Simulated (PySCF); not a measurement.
Geometry:
```tsv
atom	x (Å)	y (Å)	z (Å)
C1	1.351	0.178	-0.507
C2	0.129	0.287	0.006
C3	-0.345	1.492	0.583
N4	-0.735	2.466	1.041
C5	-0.855	-0.863	0.042
F6	-0.481	-1.855	-0.796
F7	-0.899	-1.408	1.283
H8	1.690	-0.748	-0.940
H9	2.032	1.012	-0.511
H10	-1.879	-0.555	-0.225
```

- geometry from GFN2-xTB
- GIAO PBE0/pcSseg-1 shieldings
- spin–spin couplings from B3LYP/pcJ-1 (spin–dipole term only in couplings to heteroatoms)
- code: PySCF 2.14.0 with density-fitted response routines
- non-relativistic, one averaged value for each set of equivalent atoms, one computed conformer, no solvent model

Shifts are taken against calculated references (same method and geometry level): $^{1}$H (σref 31.72) vs TMS.

The spectrum was simulated from the full spin Hamiltonian at 400 MHz with 0.6 Hz Lorentzian lines, from shifts rounded to 0.01 ppm and J to 0.1 Hz, couplings under 1 Hz left out.

(1) List the maxima of its $^{1}$H spectrum with integrals.

(2) Summarise it as multiplets with assignments.

Results:

(1) 
```csv
region,integral (H),ppm,Hz,height
1,1,6.996,2798.6,15
1,,6.993,2797.2,44
1,,6.990,2796.0,64
1,,6.987,2794.8,45
1,,6.984,2793.5,16
2,2,6.791,2716.6,100
2,,6.789,2715.5,98
2,,6.653,2661.3,25
2,,6.650,2660.1,24
2,,6.502,2600.6,49
2,,6.498,2599.4,49
2,,6.350,2539.9,25
2,,6.347,2538.7,24
```

(2) $^{1}$H NMR (400 MHz, computed): δ 6.99 (tt, J = 1.4, 1.1 Hz, 1H, H8), 6.79 (d, J = 1.1 Hz, 1H, H9), 6.50 (td, J = 60.7, 1.2 Hz, 1H, H10). These are first-order names; overlap and second-order distortion can hide them in the list.

Splittings below 1 Hz are ignored in the labels, and close J values are merged.

Wall-clock times with 10 atoms in the input: PBE0/pcSseg-1 NMR shielding, 45 s; B3LYP/pcJ-1 indirect spin-spin coupling, 76 s. They ran on one thread of Intel Xeon at 2.5 GHz. Each time covers all that its run computed. The hosts were shared with other jobs, which can slow a run.
